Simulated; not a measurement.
The numbers below are computed, except where a source is named.
All-electron atom: Og in [Rn] 5f14 6d10 7s2 7p6 (a chosen configuration; the ground configuration is not known). Level of theory: scalar-relativistic Kohn-Sham, OLYP, spin-unpolarised, spherical densities, finite nucleus; Fermi nuclear charge, rms radius 6.14 fm (estimated from 0.836 A^(1/3) + 0.57 fm) (a radial shooting solver on a logarithmic mesh with Libxc functionals).

Normalised radial functions P(r) = r R(r), r in bohr:

```
   r/bohr * 5d, o 6s, + 6p (the largest magnitude, 1.5, reaches the edge; | marks zero, & curves that meet)
 0.001096                             &   o
 0.001509                             &   o
 0.002062                             &   o
 0.002817                             *+  o
 0.003879                             *+  o
 0.005299                             * +o
 0.007298                             *o+
  0.00997                            o|* +
  0.01362                          o  |*  +
  0.01876                        o    |  * +
  0.02562                        o    |    &
  0.03529                           o | +     *
  0.04821                           + |   o       *
  0.06586                       +     |       o    *
   0.0907                       +     |    o  *
   0.1239                       o*    |+
   0.1706             *     o         |        +
   0.2331                *            |o   +
   0.3185                     +       |      *      o
   0.4386                  +          |    o                     *
   0.5992           o                 |    +                     *
   0.8251     o                       |            *       +
    1.127               o             |  *               +
     1.54                         o   *        +
    2.121                             & +
    2.897                             &
     3.99                             &
    5.451                             &
    7.447                             &
```

5d: eigenvalue -392.83 eV, 2 radial nodes at r = 0.112, 0.290 bohr, <r> = 0.535 bohr, 90 % of the charge inside 0.767 bohr. 6s: eigenvalue -222.47 eV, 5 radial nodes at r = 0.00876, 0.0399, 0.105, 0.229, 0.471 bohr, <r> = 0.802 bohr, 90 % of the charge inside 1.12 bohr. 6p: eigenvalue -112.38 eV, 4 radial nodes at r = 0.0420, 0.119, 0.264, 0.557 bohr, <r> = 0.999 bohr, 90 % of the charge inside 1.41 bohr.

Run time: the run behind this needed 0.26 s on one thread of Arm Neoverse N1. The host was shared with other jobs, which can slow a run.
